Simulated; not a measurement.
Question: The darmstadtium ion Ds5+ is in [Rn] 5f14 6d5. Method: non-relativistic Kohn-Sham, PBE, spin-polarised, spherical densities, point nucleus; computed with a radial shooting solver on a logarithmic mesh with Libxc functionals. Open shells are filled with parallel spins first. One electron is removed from 6p, 6d, 5f, 6s in turn, with full relaxation. Which removal costs least, and what does each cost?

Answer: 6d 71.644 eV; 6p 108.56 eV; 6s 134.10 eV; 5f 146.75 eV. The 6d electron leaves first.

Cost: 5 timed runs behind this needed 0.29 to 0.42 s of wall time each (median 0.31 s), on one thread (processor not recorded).
